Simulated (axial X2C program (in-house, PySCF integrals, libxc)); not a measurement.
# MgRa: from the spin-free to the two-component result

Computed with an axial X2C code built on PySCF integrals. Spin-free means the one-electron spin-free X2C Hamiltonian; two-component (2c) means X2C with spin–orbit coupling and atomic mean-field two-electron Coulomb and Gaunt terms, so the difference of the two also holds small scalar two-electron terms. Basis: Ra dyall-cv3z [15s17p11d7f1g], Mg dyall-cv3z [9s8p6d3f] (cores contracted in-house); Gaussian nuclei, density fitting, unrestricted open shells. Masses: Ra 226.025 u, Mg 23.985 u.

Spin-free state: M_S = 0, Λ = 0 (closed shell); fragments Ra + Mg.

| level | Re (Å) | ωe (cm⁻¹) | De (eV) | μ (D) |
| --- | --- | --- | --- | --- |
| PBE0 | 4.383 | 60.9 | 0.122 | -0.48 |
| MP2 | 4.739 | 37.9 | 0.061 | n/a |
| BP86 | 4.360 | 60.3 | 0.099 | -0.55 |

Correlated methods: 12 electrons correlated (number of frozen shells: Ra 5 s, 4 p, 3 d, 1 f; Mg 2 s, 1 p), 346 virtual spin orbitals or spinors in MP2.

Dipoles are positive if Mg is the positive end.

Two-component determinant lowest at the distance of the search:

Ω = 0 (closed shell); fragments Ra + Mg.

```json
{"level": "PBE0", "Re (Å)": "4.370", "ωe (cm⁻¹)": "61.3", "De (eV)": "0.123", "μ (D)": "-0.46"}
{"level": "MP2", "Re (Å)": "4.733", "ωe (cm⁻¹)": "37.8", "De (eV)": "0.061", "μ (D)": "n/a"}
{"level": "BP86", "Re (Å)": "4.346", "ωe (cm⁻¹)": "60.7", "De (eV)": "0.100", "μ (D)": "-0.52"}
```

(1) From the two tables, how do the constants change at the MP2 level (2c against spin-free)?

The state is a single determinant with fixed occupations, the lowest that a limited PBE0 search found. Dissociation energies refer to the lowest single-determinant-based atoms at the same level and basis.

Answers

(1) At the MP2 level Re falls by 0.006 Å and ωe doesn't move by more than 0.2 cm⁻¹; De changes by 0.000 eV.

Time and hardware: 6 timed runs behind this (inputs of 2 atoms) needed 3.5 to 13 s of wall time each (median 7 s), on one thread of Arm Neoverse V1. The hosts were shared with other jobs.
